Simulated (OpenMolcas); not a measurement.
# Cm5+: moving or changing the point charges

Cm5+ among 6 point charges of -1 e arranged as a trigonal antiprism (D3d), 2.54 Å from the ion, with a polar angle of 53.1° against the regular 54.74°.

```json
{"Program": "OpenMolcas 26.06", "Method": "CASSCF", "Basis": "ANO-RCC-VDZP [8s7p5d3f1g]", "Scalar Hamiltonian": "DKH2, point nucleus", "Active space": "5 electrons in 7 orbitals (5f)", "State averaging": "2S+1 = 6 odd, 21 roots; 2S+1 = 4 odd, 148 roots kept (CI in the orbitals of an earlier block, 109 in the spin-orbit step); 2S+1 = 2 odd, 149 roots kept (CI in the orbitals of an earlier block, 40 in the spin-orbit step)", "Spin-orbit coupling": "state interaction with AMFI integrals over the reference wave functions"}
```

Runs around this geometry, states (labels of D3, the rotations of D3d). Energies in cm-1 above the lowest state or level, χT in cm3 K/mol.

```csv
R (Å),q (e),Ground state,First state of that spin,First gap with spin-orbit (degeneracies),Width of lowest J,χT at 300 K
2.54,-0.5,6A2,6E 21.3,"46.5 (2, 2)",98,0.182
2.54,-1,6A2,6E 44.1,"92.1 (2, 2)",196,0.180
2.79,-1,6A2,6E 28.1,"65.3 (2, 2)",145,0.181
2.93,-1,6A2,6E 22.4,"54.8 (2, 2)",124,0.181
```

Taking the width of the lowest J multiplet as R^-n, n = -ln(124 / 196) / ln(2.93 / 2.54) = 3.2 between the shortest and longest distance.

Scaling the charges by -0.5 / -1 = 0.50 scales the width of the lowest J multiplet by 98 / 196 = 0.50; with fixed orbitals a first-order splitting would follow the charge.

High states are left out of the spin-orbit mixing, so the order of close 5f levels may be wrong. This is an electrostatic model: the charges have no orbitals. No measured value stands beside these numbers.

Run times: 4 timed runs behind this took 68 to 87 s of wall time each, on one thread of Arm Neoverse V2 (where recorded). Launch command: `OMP_NUM_THREADS=1 MOLCAS_MEM=2252 MOLCAS_PROJECT=a pymolcas a.inp > a.log`. Some hosts were shared with other jobs.
